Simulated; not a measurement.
Program: an electronic-structure code.

The input (input.yaml):

```yaml
crystal:
  periodic: [false, false, false]
  atoms:
    - { symbol: Al, position_ang: [0.008215, 0.071059, 0.226557] }
    - { symbol: Cl, position_ang: [-0.001797, 0.699269, 2.220572] }
    - { symbol: Cl, position_ang: [1.805214, 0.019745, -0.832321] }
    - { symbol: Cl, position_ang: [-1.789801, -0.054266, -0.824017] }
    - { symbol: H, position_ang: [0.074584, -2.119182, 0.48648] }
    - { symbol: H, position_ang: [0.047485, -1.882226, 1.217729] }
basis:
  gaussian: { orbitals: def2-SVP }
hamiltonian:
  xc: pbe0
  dispersion: d4
neb:
  order_check: false
  images: 9
  f_tol: 0.03
  max_iterations: 8
  initial_path: linear
  final_atoms:
    - { symbol: Al, position: [0.02608798, -0.60836561, -0.3683711] }
    - { symbol: Cl, position: [0.0131948, 0.01683522, 2.17857282] }
    - { symbol: Cl, position: [1.79746928, 0.39032776, -0.91860737] }
    - { symbol: Cl, position: [-1.7930163, 0.30242253, -0.91551988] }
    - { symbol: H, position: [0.06386819, -2.14922645, -0.04064196] }
    - { symbol: H, position: [0.03629606, -1.21759444, 2.55956749] }
```

Run as:

```bash
$ dft run input.yaml --threads 1 --pin off --max-ram 2048MiB --backend cpu --events-out ev --progress --plain --runs-dir out
```

Q: What happens when this is run?

A: The program refused the input.

```
Error: 6 input errors — fix all and re-run
  1. invalid value for `neb.final_atoms`: atom 0 takes position alone, and under basis.gaussian position_ang alone
  2. invalid value for `neb.final_atoms`: atom 1 takes position alone, and under basis.gaussian position_ang alone
  3. invalid value for `neb.final_atoms`: atom 2 takes position alone, and under basis.gaussian position_ang alone
  4. invalid value for `neb.final_atoms`: atom 3 takes position alone, and under basis.gaussian position_ang alone
  5. invalid value for `neb.final_atoms`: atom 4 takes position alone, and under basis.gaussian position_ang alone
  6. invalid value for `neb.final_atoms`: atom 5 takes position alone, and under basis.gaussian position_ang alone
```

The PBE0-D4/def2-SVP path search behind this (6 atoms in its input) lasted 0.02 s of wall time on one thread of Arm Neoverse V2. The host was shared with other jobs. The program was a development build.
